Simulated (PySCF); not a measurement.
Species: C₆H₇O₃ (doublet state).
Numbering: `[O:1]=[CH:2][O:3][C@@H:4]1[CH2:5][CH:6][C@H:7]2[O:8][C@@H:9]12` (hydrogens: H10 on C2; H11 on C4; H12, H13 on C5; H14 on C6; H15 on C7; H16 on C9)

Cartesian coordinates in Å at the GFN2-xTB level; atoms count from 1:
```
atom  x, y, z in Å
O1     2.770   -1.622    0.325
C2     2.667   -0.451    0.117
O3     1.551    0.240   -0.041
C4     0.306   -0.465    0.041
C5    -0.545   -0.181   -1.217
C6    -1.593    0.782   -0.791
C7    -1.668    0.840    0.649
O8    -1.788   -0.432    1.294
C9    -0.510    0.094    1.199
H10    3.520    0.242    0.020
H11    0.520   -1.531    0.176
H12   -0.981   -1.114   -1.595
H13    0.082    0.226   -2.014
H14   -2.189    1.363   -1.464
H15   -2.146    1.657    1.171
H16   -0.005    0.362    2.118
```

The hyperfine couplings belong to this conformer and change with its torsions.

Level of theory: UKS B3LYP, pcH-1 on C H O, non-relativistic, mean-field spin-orbit, GIAO (PySCF). One conformer (not necessarily the lowest) at the GFN2-xTB geometry, without solvent, vibrations or thermal averaging. A GFN2-xTB geometry isn't a minimum of the functional, and hyperfine couplings can be far from their values at a DFT geometry. Stability of the SCF solution: not tested.

Computed for the main isotopes (class means, splittings of 0.05 mT or more): g = 2.0028; H12 1H +121.0 MHz (4.32 mT); H13 1H +79.2 MHz (2.83 mT); H14 1H -61.8 MHz (2.20 mT); H16 1H +6.1 MHz (0.22 mT); H15 1H +3.1 MHz (0.11 mT); H11 1H +1.6 MHz (0.06 mT); 64 first-order lines, 9.74 mT wide.

Q: What changes when 1H at H13 is replaced by 2H?

A: At a fixed geometry a is proportional to g_N: 0.85744/5.58569 = 0.1535, so a goes from +79.2 to +12.2 MHz (0.434 mT). The spin goes from 1/2 to 1, so the 1:1 doublet becomes a 1:1:1 triplet. The spectrum then has 96 first-order lines over 7.78 mT.

Q: Give position and intensity of the satellites from 13C at C6.

A: a = +81.1 MHz, or 2.89 mT in magnitude, and I = 1/2, so to first order each main line has two satellites, at ±1.45 mT. The isotope's abundance is about 1.07 %, shared among 2 lines, so each has 0.54 % of the main line's intensity.

Q: Give position and intensity of the satellites from 13C at C7.

A: a = -34.9 MHz, or 1.24 mT in magnitude, and I = 1/2, so to first order each main line has two satellites, at ±0.62 mT. The isotope's abundance is about 1.07 %, shared among 2 lines, so each has 0.54 % of the main line's intensity.

Time and hardware: the PySCF run behind this (16 atoms in its input) took 70 s (wall time) on one thread of Arm Neoverse V2, with a peak memory of 0.97 GiB. The host was shared with other jobs, which can slow a run.
